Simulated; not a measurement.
## Energy profile

The step: C₂H₈Si (C[SiH2]C) + AsH₃ → CH₇AsSi ([CH3][SiH2][AsH2]) + CH₄; bonds formed: Si1–As7, C2–H6; bonds broken: Si1–C2, H6–As7 (atoms numbered as in the saddle structure below).

```xyz
15
angstrom
Si -0.7081 -0.2222 -0.6189
C 0.8268 -1.4847 0.2512
H -0.5512 -1.1858 -1.7743
H -2.0766 -0.5200 -0.1359
C -0.2139 1.4042 -1.3812
H 0.2223 -0.4386 0.7813
As -0.6246 1.1322 1.8295
H 0.2703 -2.4119 0.1240
H 1.3518 -1.5077 1.2118
H 1.5490 -1.3291 -0.5490
H 0.8532 1.5777 -1.2148
H -0.7605 2.2420 -0.9475
H -0.3830 1.3628 -2.4613
H -0.6181 -0.0218 2.8301
H 0.8626 1.4030 2.0551
```

Electronic energies by CCSD(T) at an estimated basis limit (MP2 extrapolated from triple and quadruple zeta, plus CCSD(T) − MP2 in triple zeta), on PBE0-D4/def2-TZVP structures; C₂H₁₁AsSi, singlet; no counterpoise correction. Program: an electronic-structure code. Basis: def2-TZVPP and def2-QZVPP. Cores are frozen in the correlated methods. Filled d shells of the heavier atoms are correlated. The def2 sets are not built for correlating such inner shells, so the correlated values are less sure here. Extrapolation: Hartree–Fock as exp(−7.88 √X), correlation as X^−2.97.

Question: Give the profile in kcal/mol, counted from the separated reactants. (To be estimated.)

Answer: The calculation gives:
```
                                                                                                                                        point  kcal/mol
 separated: C₂H₈Si (linked as [CH3][SiH2][CH3]; Si1, C2, H3, H4, C5, H8, H9, H10, H11, H12, H13; singlet) + AsH₃ (H6, As7, H14, H15; singlet)      0.00
                                                                                                                              start structure     -2.11
                                                                                                                                       saddle     63.88
                                                                                                                                end structure    -10.48
separated: CH₇AsSi (linked as [CH3][SiH2][AsH2]; Si1, H3, H4, C5, As7, H11, H12, H13, H14, H15; singlet) + CH₄ (C2, H6, H8, H9, H10; singlet)     -9.13
```

No T1 diagnostic of these runs exceeds 0.013.

For scale, one of the runs: CCSD(T)/def2-TZVPP, 306 basis functions, launched by `dft run in.yaml --threads 8 --pin off --events-out ev --progress --plain --max-ram 19148MiB`. Hardware: 8 CPU threads of an Arm Neoverse V2, shared host. Wall time 4.9 min; peak host memory 10 GiB.
